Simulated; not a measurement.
The numbers below are computed, except where a source is named.
Species: the lawrencium ion Lr60+. Configuration: [Kr] 4d7.

Level of theory: non-relativistic Kohn-Sham, LB94 model potential, spin-polarised, spherical densities, point nucleus; open shells are filled with parallel spins first (spin-orbit coupling, left out, can overturn this in heavy ions); relativity is left out, which matters for an element this heavy (a radial shooting solver on a logarithmic mesh with Libxc functionals).

Energy parts (hartree):
part                   energy
kinetic            30765.9029
electron-nucleus  -67042.8758
Hartree             5915.8861
(The LB94 potential has no energy functional, so no total or exchange-correlation energy is given.)

Orbitals (lengths in bohr, moments of r in powers of bohr; <r^-3> diverges for s and p1/2):
[
 {"orbital": "1s down", "occ.": "1", "eigenvalue (hartree)": "-4800.555", "<1/r>": "102.5", "<r^-3>": "-"},
 {"orbital": "1s up", "occ.": "1", "eigenvalue (hartree)": "-4800.545", "<1/r>": "102.5", "<r^-3>": "-"},
 {"orbital": "2s up", "occ.": "1", "eigenvalue (hartree)": "-953.8406", "<1/r>": "24.43", "<r^-3>": "-"},
 {"orbital": "2s down", "occ.": "1", "eigenvalue (hartree)": "-953.7376", "<1/r>": "24.44", "<r^-3>": "-"},
 {"orbital": "2p up", "occ.": "3", "eigenvalue (hartree)": "-930.3564", "<1/r>": "24.50", "<r^-3>": "40210"},
 {"orbital": "2p down", "occ.": "3", "eigenvalue (hartree)": "-930.3011", "<1/r>": "24.50", "<r^-3>": "40220"},
 {"orbital": "3s down", "occ.": "1", "eigenvalue (hartree)": "-336.5242", "<1/r>": "9.872", "<r^-3>": "-"},
 {"orbital": "3s up", "occ.": "1", "eigenvalue (hartree)": "-336.5164", "<1/r>": "9.875", "<r^-3>": "-"},
 {"orbital": "3p up", "occ.": "3", "eigenvalue (hartree)": "-325.1499", "<1/r>": "9.842", "<r^-3>": "9623"},
 {"orbital": "3p down", "occ.": "3", "eigenvalue (hartree)": "-325.1247", "<1/r>": "9.838", "<r^-3>": "9611"},
 {"orbital": "3d up", "occ.": "5", "eigenvalue (hartree)": "-304.1123", "<1/r>": "9.774", "<r^-3>": "1765"},
 {"orbital": "3d down", "occ.": "5", "eigenvalue (hartree)": "-304.0011", "<1/r>": "9.771", "<r^-3>": "1763"},
 {"orbital": "4s up", "occ.": "1", "eigenvalue (hartree)": "-162.0896", "<1/r>": "4.978", "<r^-3>": "-"},
 {"orbital": "4s down", "occ.": "1", "eigenvalue (hartree)": "-161.7754", "<1/r>": "4.979", "<r^-3>": "-"},
 {"orbital": "4p up", "occ.": "3", "eigenvalue (hartree)": "-156.7129", "<1/r>": "4.937", "<r^-3>": "3204"},
 {"orbital": "4p down", "occ.": "3", "eigenvalue (hartree)": "-156.4038", "<1/r>": "4.939", "<r^-3>": "3209"},
 {"orbital": "4d up", "occ.": "5", "eigenvalue (hartree)": "-147.0707", "<1/r>": "4.855", "<r^-3>": "574.0"},
 {"orbital": "4d down", "occ.": "2", "eigenvalue (hartree)": "-146.7984", "<1/r>": "4.861", "<r^-3>": "576.4"},
 {"orbital": "5s up", "occ.": "0", "eigenvalue (hartree)": "-95.92865", "<1/r>": "2.988", "<r^-3>": "-"},
 {"orbital": "5s down", "occ.": "0", "eigenvalue (hartree)": "-95.78123", "<1/r>": "2.986", "<r^-3>": "-"},
 {"orbital": "5p up", "occ.": "0", "eigenvalue (hartree)": "-93.24160", "<1/r>": "2.960", "<r^-3>": "1444"},
 {"orbital": "5p down", "occ.": "0", "eigenvalue (hartree)": "-93.09850", "<1/r>": "2.958", "<r^-3>": "1443"}
]

The highest occupied level is 4d down at -3994.6 eV. Spin moment in Bohr magnetons: 3. The electron density at the nucleus is 7.921e+05 e/bohr^3. For comparison, the ionisation energy in NIST's Atomic Spectra Database is 3996 eV (theoretical). In exact Kohn-Sham theory the highest level is minus the ionisation energy, but local and semilocal functionals leave it too shallow, through self-interaction and a potential that decays too fast; potentials with the right tail come closer. Summed over all electrons, <r^2> = 1.712 bohr^2, which gives a Langevin (diamagnetic) susceptibility term of -1.36 x 10^-6 cm^3/mol. The spin density at the nucleus is -1.74 e/bohr^3 (1s 1.11, 2s -10.81, 3s 9.12, 4s -1.16). The density falls to 0.001 e/bohr^3 at r = 0.78 bohr.

Run time: the run behind this needed 0.22 s on one thread (processor not recorded).
